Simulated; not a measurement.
Question: The americium ion Am2+, configuration [Rn] 5f7. All-electron calculation, scalar-relativistic Kohn-Sham, PBE, spin-polarised, spherical densities, finite nucleus; open shells are filled with parallel spins first (spin-orbit coupling, left out, can overturn this in heavy ions); Fermi nuclear charge, rms radius 5.9048 fm. Program: a radial shooting solver on a logarithmic mesh with Libxc functionals. Some entries of the table are withheld. Estimate them.

orbital  occ.  eigenvalue (eV)  <1/r> (bohr^-1)  <r> (bohr)
1s down     1        -125412.6            130.0     0.01301
1s up       1        -125412.6            130.0     0.01301
2s up       1        -23752.95            30.67     0.05460
2s down     1        -23752.94            30.67     0.05460
2p up       3        -19522.25            25.17     0.05131
2p down     3        -19522.23            25.17     0.05131
3s up       1        -6068.671            11.27      0.1409
3s down     1        -6067.948            11.28      0.1409
3p up       3        -4902.695            9.738      0.1459
3p down     3        -4901.936            9.739      0.1459
3d up       5        -3937.067            9.000      0.1329
3d down     5        -3936.476            9.000      0.1329
4s up       1        -1583.902            4.932      0.3041
4s down     1        -1583.439            4.931      0.3041
4p up       3        -1203.261            4.305      0.3288
4p down     3        -1202.880            4.304      0.3288
4d up       5        -836.3046            3.888      0.3406
4d down     5        -835.8829            3.888      0.3405
4f up       7        -453.7985            3.548      0.3339
4f down     7        -453.1125            3.548      0.3338
5s up       1        -366.2550            2.245      0.6272
5s down     1        -363.9410            2.253      0.6255
5p up       3        -247.0431            1.927      0.7078
5p down     3        -243.9815            1.935      0.7054
5d up       5        -125.8113            1.605      0.8262
5d down     5        -122.0343            1.614      0.8230
6s up       1         -65.6477           0.9554       1.382
6s down     1         -61.8289           0.9437       1.397
6p up       3         -37.4849           0.7505       1.718
6p down     3         -34.5976           0.7320       1.756
5f up       7         -17.3412            1.028       1.305
7s up       0         -15.0750              (1)       3.412
7s down     0         -14.1510              (2)       3.484
6d up       0         -13.6454           0.4666       2.705
5f down     0         -13.5632           0.9965       1.376
6d down     0         -12.2701           0.4415       2.840

Answer: 
(1) 7s up <1/r> (bohr^-1): 0.3675
(2) 7s down <1/r> (bohr^-1): 0.3591

Time and hardware: the calculation behind this needed 0.51 s of wall time on one thread (processor not recorded).
